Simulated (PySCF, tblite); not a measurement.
Parent: `[O:1]=[C:2]1[CH2:3][CH2:4][PH2+:5][CH2:6][CH2:7]1` (charge +1) with O1–C2–C3–C4 -113°, C2–C3–C4–P5 -57°, C3–C4–P5–C6 49°, C4–P5–C6–C7 -49°, [C5H10OP]+.

The geometries are computed with GFN2-xTB (gas phase). One conformer each, not checked by frequencies here.

```
coordinate of the parent    value
                   O1=C2  1.193 Å
                   C2–C3  1.527 Å
                   C3–C4  1.537 Å
                   C4–P5  1.809 Å
                   P5–C6  1.809 Å
                   C6–C7  1.537 Å
                   C2–C7  1.527 Å
                O1–C2–C3   122.8°
                O1–C2–C7   122.8°
                C3–C2–C7   114.4°
                C2–C3–C4   111.6°
                C3–C4–P5   108.8°
                C4–P5–C6   106.8°
                P5–C6–C7   108.8°
                C2–C7–C6   111.7°
```

Question: How does the shared frame change in `[CH3:1]/[CH:2]=[CH:3]\[PH+:4]1[CH2:5][CH2:6][C:7](=[O:8])[CH2:9][CH2:10]1` (charge +1) with C2–C3–P4–C5 -75°, C3–P4–C5–C6 -170°, P4–C5–C6–C7 58°, C5–C6–C7–O8 111°, C6–C7–C9–C10 67°, [C8H14OP]+? Atoms pair as O1 = O8, C2 = C7, C3 = C6, C4 = C5, P5 = P4, C6 = C10, C7 = C9 (parent first).

Answer: 
| parent | relative | value in the relative | change |
| --- | --- | --- | --- |
| O1=C2 | O8=C7 | 1.195 Å | +0.002 |
| C2–C3 | C7–C6 | 1.525 Å | -0.002 |
| C3–C4 | C6–C5 | 1.534 Å | -0.003 |
| C4–P5 | C5–P4 | 1.818 Å | +0.009 |
| P5–C6 | P4–C10 | 1.811 Å | +0.002 |
| C6–C7 | C10–C9 | 1.534 Å | -0.003 |
| C2–C7 | C7–C9 | 1.524 Å | -0.003 |
| O1–C2–C3 | O8–C7–C6 | 122.8° | 0.0 |
| O1–C2–C7 | O8–C7–C9 | 122.8° | 0.0 |
| C3–C2–C7 | C6–C7–C9 | 114.4° | 0.0 |
| C2–C3–C4 | C7–C6–C5 | 111.1° | -0.5 |
| C3–C4–P5 | C6–C5–P4 | 109.4° | +0.6 |
| C4–P5–C6 | C5–P4–C10 | 105.3° | -1.5 |
| P5–C6–C7 | P4–C10–C9 | 109.9° | +1.1 |
| C2–C7–C6 | C7–C9–C10 | 111.0° | -0.7 |

Of the parent's bonds, C4–P5 changes most (+0.009 Å). Bonds of the relative outside the shared frame: C1–C2 1.475, C2=C3 1.335, C3–P4 1.784 Å. Point group Cs → C1.

Question: How does the shared frame change in `[O:1]=[C:2]1[CH2:3][CH2:4][PH+:5]([CH2:6][OH:7])[CH2:8][CH2:9]1` (charge +1) with C4–P5–C6–O7 59°, P5–C6–O7–H 180°, O1–C2–C3–C4 113°, C2–C3–C4–P5 57°, C3–C4–P5–C6 -169°, C4–P5–C8–C9 49°, [C6H12O2P]+? Atoms pair as O1 = O1, C2 = C2, C3 = C3, C4 = C4, P5 = P5, C6 = C8, C7 = C9 (parent first).

Answer: 
```tsv
parent	relative	value in the relative	change
O1=C2	O1=C2	1.194 Å	+0.001
C2–C3	C2–C3	1.525 Å	-0.002
C3–C4	C3–C4	1.535 Å	-0.002
C4–P5	C4–P5	1.808 Å	-0.001
P5–C6	P5–C8	1.809 Å	0.000
C6–C7	C8–C9	1.535 Å	-0.002
C2–C7	C2–C9	1.525 Å	-0.002
O1–C2–C3	O1–C2–C3	122.8°	0.0
O1–C2–C7	O1–C2–C9	122.8°	0.0
C3–C2–C7	C3–C2–C9	114.4°	0.0
C2–C3–C4	C2–C3–C4	111.3°	-0.3
C3–C4–P5	C3–C4–P5	109.3°	+0.5
C4–P5–C6	C4–P5–C8	106.3°	-0.5
P5–C6–C7	P5–C8–C9	109.2°	+0.4
C2–C7–C6	C2–C9–C8	111.3°	-0.4
```

No shared bond changes by more than 0.004 Å. Bonds of the relative outside the shared frame: P5–C6 1.830, C6–O7 1.403 Å. Point group Cs → Cs.

Time and hardware: on one thread of Arm Neoverse V1 (where recorded), GFN2-xTB geometry optimisation in tblite, 0.79 s. Some hosts were shared with other jobs.
